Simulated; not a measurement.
Geometry (Å), basis aug-cc-pVDZ:
```xyz
5

B     -0.63828     0.19446     0.00070
N      0.63078    -0.32100    -0.00355
H     -1.61807    -0.55360    -0.02142
H     -0.93313     1.40011     0.02575
H      1.32712     0.42819     0.01699
```

Output of a run of the program:

```
WARN dft: RAYON_NUM_THREADS=1 ignored (pool sized by the plan → 1); use --threads N
Functional definition: HF
integrals: 0.05 GiB planned
709 factors; integrals over basis functions are off by at most 8.8e-4 eV
mean field: 0.13 GiB planned
mean field evaluation 1: about -2199.6712 eV, gradient 1.7e1 eV
mean field evaluation 2: about -2199.6715 eV, gradient 1.7e1 eV
mean field evaluation 4: about -2200.6600 eV, gradient 3.3e0 eV
mean field evaluation 8: about -2200.6974 eV, gradient 7.6e-4 eV
mean field evaluation 16: about -2200.6970 eV, gradient 2.1e-1 eV
mean field -2200.69744594 eV, -80.8741394519 hartree, gradient 8.6e-7 eV, S^2 0.000000; 0 other end points of the search recorded, 0 dependent functions left out
2 core orbitals not correlated
reference -2200.69744594 eV, -80.8741394519 hartree; 6, 6 occupied and 65, 65 virtual orbitals, 709 factors
densities: 0.24 GiB planned
second order -8.06283940 eV of doubles, -0.00000000 eV of singles
coupled cluster: 0.18 GiB planned
cycle   1  -8.30561592 eV  change   -2.4e-1 eV  update   8.3e-2
cycle   2  -8.55134844 eV  change   -2.5e-1 eV  update   2.7e-2
cycle   3  -8.63229548 eV  change   -8.1e-2 eV  update   1.6e-2
cycle   4  -8.63117833 eV  change    1.1e-3 eV  update   5.1e-3
cycle   5  -8.62916586 eV  change    2.0e-3 eV  update   2.6e-3
cycle   6  -8.62988527 eV  change   -7.2e-4 eV  update   9.5e-4
cycle   7  -8.62982648 eV  change    5.9e-5 eV  update   4.0e-4
cycle   8  -8.62966756 eV  change    1.6e-4 eV  update   1.9e-4
cycle   9  -8.62968068 eV  change   -1.3e-5 eV  update   8.7e-5
cycle  10  -8.62970386 eV  change   -2.3e-5 eV  update   3.9e-5
cycle  11  -8.62967222 eV  change    3.2e-5 eV  update   1.9e-5
cycle  12  -8.62968282 eV  change   -1.1e-5 eV  update   7.6e-6
cycle  13  -8.62968396 eV  change   -1.1e-6 eV  update   2.9e-6
perturbative correction -0.32953635 eV, -0.0121102376 hartree
the calculation of the forces begins
Total energy: -2209.65666625 eV, -81.2033847255 hartree
Atom 0 at    -0.638281     0.194457     0.000700 Å, force    -0.896587     0.313643     0.001880 eV/Å
Atom 1 at     0.630784    -0.320999    -0.003546 Å, force     0.877996    -0.758109    -0.011835 eV/Å
Atom 2 at    -1.618074    -0.553600    -0.021420 Å, force    -0.231818    -0.186151    -0.005436 eV/Å
Atom 3 at    -0.933128     1.400113     0.025751 Å, force    -0.017096     0.308355     0.006737 eV/Å
Atom 4 at     1.327121     0.428191     0.016995 Å, force     0.267505     0.322262     0.008655 eV/Å
Dipole moment:     0.136020     0.258494     0.006498 e Å
```

Problem. Write an input that produces this run.

Solution. One answer among several that fit: 
Input:
```yaml
crystal:
  periodic: [false, false, false]
  atoms:
    - {symbol: B, position_ang: [-0.63828070, 0.19445736, 0.00069969]}
    - {symbol: N, position_ang: [0.63078365, -0.32099861, -0.00354644]}
    - {symbol: H, position_ang: [-1.61807449, -0.55359993, -0.02141969]}
    - {symbol: H, position_ang: [-0.93312821, 1.40011256, 0.02575142]}
    - {symbol: H, position_ang: [1.32712062, 0.42819083, 0.01699493]}
basis:
  gaussian:
    orbitals: aug-cc-pVDZ
total_charge: -1
magnetization: {spin_polarized: false}
correlation: {method: ccsd_t, electrons: outside_noble_gas}
output: {forces: true}
```
